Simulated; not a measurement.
Reactions of `O[SiH](O)C[SiH](O)F`.

Gas-phase electronic energies from the program, PBE0-D4/def2-TZVP geometries. CBS: MP2 limit from def2 TZ/QZ plus the TZ coupled-cluster correction, frozen cores. This one scheme is used for every species, atoms too. Functionals use def2-TZVPP. Open shells (•) are unrestricted, without spin–orbit coupling. Spin–orbit coupling would lower the free atoms: a little for C, F, O, Si. Bonds to Ge are less sure, by a few kJ/mol each and by 10 to 20 or more in all where they break to atoms, as the def2 sets lack core-valence functions. Scalar relativity is left out up to krypton. One conformer a species, not always the lowest.

```
                                                                            reaction  CCSD/CBS(def2) (eV)  ωB97X-V (eV)  HF/CBS(def2) (eV)
                           `O[SiH](O)C[SiH](O)F` + H–F → `O[SiH](O)C[SiH](F)F` + H₂O                -0.28         -0.26              -0.39
      `O[SiH](O)C[SiH](O)F` + `C[NH][GeH3]` → `C[N]([GeH3])[SiH](O)F` + `C[SiH](O)O`                -0.55         -0.49              -0.67
                       `O[SiH](O)C[SiH](O)F` + HCl → `O[Si@H](Cl)C[Si@@H](O)F` + H₂O                 0.14          0.17               0.17
                              `O[SiH](O)C[SiH](O)F` + H₂ → `O[SiH2]C[SiH](O)F` + H₂O                 1.03          1.09               0.96
`O[SiH](O)C[SiH](O)F` + `[NH2][GeH2][OH]` → `[OH][GeH2][NH][SiH](O)O` + `C[SiH](O)F`                -0.69         -0.65              -0.80
                            `O[SiH](O)C[SiH](O)F` + H–F → `O[SiH](O)CF` + `O[SiH2]F`                 1.65          1.55               1.23
          `O[SiH](O)C[SiH](O)F` + `[SH][GeH3]` → `O[SiH](F)[S][GeH3]` + `C[SiH](O)O`                -0.38         -0.35              -0.45
                            `O[SiH](O)C[SiH](O)F` + H₂S → `O[SiH](F)CS` + `O[SiH2]O`                 1.01          1.03               0.88
                               `O[SiH](O)C[SiH](O)F` → C• + F• + 7 H• + 3 O• + 2 Si•                57.32         57.95              42.15
```

(1) Give the CCSD(T)/CBS values in the same order. (An estimate is asked.)

Largest T1 diagnostic: 0.012, for `[OH][GeH2][NH][SiH](O)O`.

Results:

(1) The program gave: -0.26, -0.53, 0.14, 1.07, -0.68, 1.70, -0.38, 1.03, 58.16 eV.

Wall-clock times of runs on species here (2 to 14 atoms): PBE0-D4/def2-TZVPP single point (21 runs), 0.05 to 12 s each on 2 to 4 threads, plus one NVIDIA H100 GPU for 6 of the runs; wB97X-V/def2-TZVPP single point (21 runs), 0.15 to 13 s each on 2 to 4 threads, plus one NVIDIA H100 GPU for 6 of the runs; PBE0-D4/def2-TZVP relaxation (21 runs), 0.15 to 95 s each on 2 to 4 threads, plus one NVIDIA H100 GPU for 6 of the runs; PBE0-D4/def2-TZVP vibrational analysis (13 runs), 0.15 s to 2.8 min each on 2 to 4 threads. They ran on various AMD EPYC, Arm Neoverse and Intel Xeon processors (where recorded). Some hosts and some GPUs were shared, so the times are rough. The program was a development build.
